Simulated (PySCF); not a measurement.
Isomers of C3H11NOSi2. Level of theory: TDDFT B3LYP/def2-SVPD, vertical, gas phase, core orbitals frozen in the response (PySCF). Geometries: GFN2-xTB; one conformer of each isolated species. Triplets are in the Tamm–Dancoff approximation.

Task: Rank by computed lowest singlet excitation energy, highest first.
A. `N[Si@@H](O[SiH3])C1CC1`
B. `C=C(C)[SiH2]N[SiH2]O`
C. `C=CC[Si@@H](O)[SiH2]N`
D. `CO[SiH2]/C=C\[SiH2]N`
E. `CN[SiH2]C(=O)[SiH2]C`

Result: A (6.25 eV), B (5.85 eV), C (5.13 eV), D (4.98 eV), E (2.22 eV).

```json
{"SMILES": "N[Si@@H](O[SiH3])C1CC1", "S1 (eV)": "6.25", "first f ≥ 0.01 (nm)": "198", "T1 (eV)": "6.01", "f (S1)": "0.020", "LUMO (eV)": "-0.01", "α (au)": "94.8", "S1 mainly": "H→L (87%)"}
{"SMILES": "C=C(C)[SiH2]N[SiH2]O", "S1 (eV)": "5.85", "first f ≥ 0.01 (nm)": "182", "T1 (eV)": "4.34", "f (S1)": "0.006", "LUMO (eV)": "-0.48", "α (au)": "99.6", "S1 mainly": "H→L (99%)"}
{"SMILES": "C=CC[Si@@H](O)[SiH2]N", "S1 (eV)": "5.13", "first f ≥ 0.01 (nm)": "242", "T1 (eV)": "4.22", "f (S1)": "0.011", "LUMO (eV)": "-0.71", "α (au)": "102.9", "S1 mainly": "H→L (93%)"}
{"SMILES": "CO[SiH2]/C=C\\[SiH2]N", "S1 (eV)": "4.98", "first f ≥ 0.01 (nm)": "212", "T1 (eV)": "4.01", "f (S1)": "0.003", "LUMO (eV)": "-1.32", "α (au)": "100.8", "S1 mainly": "H→L (93%)"}
{"SMILES": "CN[SiH2]C(=O)[SiH2]C", "S1 (eV)": "2.22", "first f ≥ 0.01 (nm)": "297", "T1 (eV)": "1.62", "f (S1)": "0.001", "LUMO (eV)": "-1.99", "α (au)": "104.2", "S1 mainly": "H→L (96%)"}
```

H and L stand for HOMO and LUMO.

Run times: 5 timed runs behind this (TDDFT B3LYP/def2-SVPD; inputs of 18 atoms) took 52 to 99 s of wall time each (median 94 s), on one thread of Arm Neoverse N1 or Intel Xeon Platinum 8259CL. The hosts were shared with other jobs.
